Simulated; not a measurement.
A set of 12 reactions (redistribution), with CCSD(T)/CBS values in kJ/mol:

```
                                                                                         reaction      ΔE
                    `O[CH2][GeH2][SiH3]` + `NCC[SiH2]F` → `F[SiH2]CC[SiH3]` + `[NH2][GeH2][CH2]O`   -54.7
                                       `[AlH2][O][GaH2]` + `BNCS` → `[AlH2][NH]CS` + `B[O][GaH2]`    71.6
                                    `C[AsH]C` + `F[SiH](F)[AlH2]` → `C[AsH][AlH2]` + `C[SiH](F)F`  -111.3
                      `FC(F)(F)[O][GeH2][Cl]` + `CSB(F)Cl` → `C[S][GeH2][Cl]` + `FB(Cl)OC(F)(F)F`   -47.9
                                    `C[SiH2]Cl` + `OCB(F)O[SiH3]` → `OCB(F)[SiH2]Cl` + `CO[SiH3]`   285.3
                                  `B[SiH2]O` + `C/C=C(\F)[SiH3]` → `B/C=C(\F)[SiH3]` + `C[SiH2]O`   -89.4
                                               `C[Se][SiH3]` + `OBCO` → `[SiH3][SeH]` + `CB(O)CO`   -44.8
`[NH2][In]([NH2])[SH]` + `[NH2][Ga]([NH2])[SH]` → `[NH2][In]([SH])[SH]` + `[NH2][Ga]([NH2])[NH2]`   -26.3
                                                `C[Se][SiH3]` + `CCBSC` → `CCBS[SiH3]` + `C[Se]C`     1.0
                   `[CH3][AlH][B](F)[GeH3]` + `[OH][SnH3]` → `[CH3][AlH][SnH3]` + `O[B](F)[GeH3]`  -224.2
            `O/C=N/[SiH2]Cl` + `O/C=C(/O)[CH2][AlH2]` → `O/C=C(\O)[SiH2]Cl` + `O/C=N/[CH2][AlH2]`    99.9
                                    `C[S][Mg][SH]` + `C[SiH](F)S` → `[F][Mg][SH]` + `CS[SiH](C)S`    11.8
```

Isolated molecules relaxed with PBE0-D4/def2-TZVP; ΔE leaves out vibrations. CBS: MP2 limit from def2 TZ/QZ plus the TZ coupled-cluster correction, frozen cores. This one scheme is used for every species. Double bonds are as drawn, so ΔE can hold a change between cis and trans. Functionals use def2-TZVPP. B3LYP here is the variant with VWN-RPA as its local correlation; programs differ in this. def2 core potentials past Kr. For As, Ga, Ge, In, Mg, Se, Sn outer-core shells are correlated without core-valence functions, which leaves a few kJ/mol of doubt a bond. Scalar relativity is left out up to krypton. Each species was taken in one conformer, which may not be the lowest.

Problem. Give the mean, mean absolute and largest difference (level minus CCSD(T)/CBS, kJ/mol) for: PBE0-D4, ωB97X-V, ωB97M-V, B2PLYP, PBE, B3LYP, HF/def2-TZVPP, MP2/def2-TZVPP, SCS-MP2/def2-TZVPP, CCSD/def2-TZVPP, MP2/def2-QZVPP, SCS-MP2/def2-QZVPP, HF/CBS(def2), CCSD/CBS(def2). (Best estimate.)

Solution. Computed: 
```json
{"level": "PBE0-D4", "mean": "-0.6", "mean absolute": "4.5", "largest": "-11.4"}
{"level": "ωB97X-V", "mean": "0.8", "mean absolute": "3.1", "largest": "-9.2"}
{"level": "ωB97M-V", "mean": "-0.7", "mean absolute": "2.9", "largest": "8.8"}
{"level": "B2PLYP", "mean": "-0.2", "mean absolute": "2.1", "largest": "5.4"}
{"level": "PBE", "mean": "0.1", "mean absolute": "5.6", "largest": "-23.3"}
{"level": "B3LYP", "mean": "-0.1", "mean absolute": "4.3", "largest": "-10.5"}
{"level": "HF/def2-TZVPP", "mean": "0.7", "mean absolute": "7.5", "largest": "28.1"}
{"level": "MP2/def2-TZVPP", "mean": "-1.0", "mean absolute": "5.6", "largest": "10.7"}
{"level": "SCS-MP2/def2-TZVPP", "mean": "0.0", "mean absolute": "2.7", "largest": "-5.7"}
{"level": "CCSD/def2-TZVPP", "mean": "0.2", "mean absolute": "2.5", "largest": "7.3"}
{"level": "MP2/def2-QZVPP", "mean": "-1.1", "mean absolute": "5.7", "largest": "11.1"}
{"level": "SCS-MP2/def2-QZVPP", "mean": "-0.2", "mean absolute": "2.6", "largest": "-5.1"}
{"level": "HF/CBS(def2)", "mean": "0.6", "mean absolute": "7.3", "largest": "25.2"}
{"level": "CCSD/CBS(def2)", "mean": "0.0", "mean absolute": "1.7", "largest": "-3.6"}
```

The largest T1 diagnostic in the set is 0.016, for `B[O][GaH2]` (customary mark 0.02).

CCSD(T)/CBS is a level of theory with its own doubt, and the functionals carry their triple-zeta basis error, so these figures describe this set and don't rank the functionals.

Wall times of runs on species here (4 to 14 atoms): PBE0-D4/def2-TZVPP single point (47 runs), 0.55 to 7.5 s each on 2 to 4 threads, plus one NVIDIA H100 GPU for one of the runs; B97M-V/def2-TZVPP single point (35 runs), 1.8 to 22 s each on 2 to 4 threads; wB97M-V/def2-TZVPP single point (47 runs), 2.2 to 26 s each on 2 to 4 threads, plus one NVIDIA H100 GPU for one of the runs; MP2/def2-QZVPP single point (43 runs), 2.5 to 58 s each on 2 to 4 threads, plus one NVIDIA H100 GPU for 2 of the runs; PBE0-D4/def2-TZVP relaxation (47 runs), 4.3 s to 4.6 min each on 2 to 4 threads, plus one NVIDIA H100 GPU for 2 of the runs; PBE0-D4/def2-TZVP vibrational analysis (35 runs), 8 s to 4 min each on 2 to 4 threads, plus one NVIDIA H100 GPU for one of the runs. They ran on various AMD EPYC, Arm Neoverse and Intel Xeon processors (where recorded). Some hosts and some GPUs were shared, so the times are rough. The program was a development build.
